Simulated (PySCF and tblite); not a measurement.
The numbers below are computed, except where a source is named.
System: C₇H₅FO, numbered as in [O:1]=[CH:2][c:3]1[cH:4][cH:5][c:6]([F:7])[cH:8][cH:9]1.

Motion: rotation about the C3–C2 bond (torsion C4–C3–C2–O1 from -180° to 0°, rising). GFN2-xTB gives an electronic barrier of 5.8 kcal/mol.

What does PBE0/pcSseg-1 + D3(BJ), IEF-PCM dimethylsulfoxide give on GFN2-xTB geometries?

A barrier of 10.1 kcal/mol, 4.3 above the tight-binding barrier (from unrounded values) and, with GFN2-xTB thermal terms, ΔG‡(298 K) = 10.0 kcal/mol and k = 6.2×10⁵ s⁻¹ (2 equivalent paths).

Programs: tblite and PySCF.

The run behind this (14 atoms in its input) took 53 s of wall time on one thread of Arm Neoverse V1, with a peak memory of 0.9 GiB. The host was shared with other jobs.
